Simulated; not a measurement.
Reactions of F$_{2}$H$_{2}$O$_{2}$Ti, SMILES `[OH][Ti]([OH])([F])[F]`.

Calculated with an electronic-structure code (gas phase, PBE0-D4/def2-TZVP geometries, no zero-point term in ΔE). CBS: MP2 limit from def2 TZ/QZ plus the TZ coupled-cluster correction, frozen cores. This one scheme is used for every species. DFT in def2-TZVPP. def2 core potentials past Kr. For In, Se, Ti outer-core shells are correlated without core-valence functions, which leaves a few kJ/mol of doubt a bond. Scalar relativity is left out up to krypton. One conformer a species, not always the lowest.

| reaction | CCSD(T)/CBS(def2) (kcal/mol) |
| --- | --- |
| `[OH][Ti]([OH])([F])[F]` + `O=C/C=C\O` → `[OH][Ti-]1([F])([F])[O]C=CC=[O+]1` + H₂O | ? |
| `[OH][Ti]([OH])([F])[F]` + H₂O → `[OH][Ti]([OH])([OH])[F]` + H–F | 10.2 |
| `[OH][Ti]([OH])([F])[F]` + HCl → `[OH][Ti]([OH])([F])[Cl]` + H–F | 1.9 |
| `[OH][Ti]([OH])([F])[F]` + `[CH3][In]([F])[SeH]` → `[OH][Ti]([F])([F])[SeH]` + `[CH3][In]([OH])[F]` | ? |
| `[OH][Ti]([OH])([F])[F]` + NH₃ → `[NH2][Ti]([OH])([OH])[F]` + H–F | 22.6 |
| `[OH][Ti]([OH])([F])[F]` + CH₃OH → `C[O][Ti]([OH])([F])[F]` + H₂O | -5.5 |
| `[OH][Ti]([OH])([F])[F]` + `CC1=CC(C(F)(F)F)=[O+][Ti-]([F])([F])([F])[O]1` → `CC1=CC(C(F)(F)F)=[O+][Ti-]([OH])([OH])([F])[O]1` + `[F][Ti]([F])([F])[F]` | 1.9 |
| `[OH][Ti]([OH])([F])[F]` + NH₃ → `[NH2][Ti]([OH])([F])[F]` + H₂O | 11.8 |
| `[OH][Ti]([OH])([F])[F]` + H–F → `[OH][Ti]([F])([F])[F]` + H₂O | ? |
| `[OH][Ti]([OH])([F])[F]` + `C[SeH]` → `C[Se][Ti]([OH])([F])[F]` + H₂O | 3.5 |

(1) Fill in the missing values. (Estimate.)

Largest T1 diagnostic: 0.024, for `[OH][Ti]([OH])([F])[Cl]`.

Answers

(1) Computed: `[OH][Ti]([OH])([F])[F]` + `O=C/C=C\O` → `[OH][Ti-]1([F])([F])[O]C=CC=[O+]1` + H₂O: -12.3 kcal/mol; `[OH][Ti]([OH])([F])[F]` + `[CH3][In]([F])[SeH]` → `[OH][Ti]([F])([F])[SeH]` + `[CH3][In]([OH])[F]`: +25.8 kcal/mol; `[OH][Ti]([OH])([F])[F]` + H–F → `[OH][Ti]([F])([F])[F]` + H₂O: -9.5 kcal/mol.

Wall-clock times of runs on species here (2 to 20 atoms): PBE0-D4/def2-TZVPP single point (22 runs), 0.15 to 8 s each on 2 to 11 threads, plus one NVIDIA H100 GPU for 5 of the runs; PBE0-D4/def2-TZVP vibrational analysis (17 runs), 0.8 s to 2.3 min each on 2 to 4 threads, plus one NVIDIA H100 GPU for 2 of the runs. They ran on various AMD EPYC and Arm Neoverse processors (where recorded). Some hosts and some GPUs were shared with other jobs. The program was a development build.
